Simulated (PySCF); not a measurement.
Homolysis of single bonds, series B CH3-SiH3. Gas-phase values, no solvent. Strings in code marks are SMILES.

The four lowest singlet excitations (Tamm–Dancoff). Calculation: PySCF 2.14.0 with ωB97X-D3(BJ)/def2-TZVP // B3LYP-D3(BJ)/def2-TZVP. Excitations are Tamm–Dancoff values on a coarser integration grid. The basis has no diffuse functions, so Rydberg states are missing or too high.

```json
[
 {"state": "S1", "energy (eV)": "6.76", "wavelength (nm)": "183", "oscillator strength": "0.001"},
 {"state": "S2", "energy (eV)": "6.77", "wavelength (nm)": "183", "oscillator strength": "0.001"},
 {"state": "S3", "energy (eV)": "8.67", "wavelength (nm)": "143", "oscillator strength": "0.079"},
 {"state": "S4", "energy (eV)": "8.68", "wavelength (nm)": "143", "oscillator strength": "0.083"}
]
```

**Question.** Identify which member gives these states.
A) `[SiH3]B([SiH3])[SiH3]`
B) `CB(C)[SiH3]`
C) `CB(C)C`
D) `CB([SiH3])[SiH3]`

**Answer.** C, `CB(C)C`
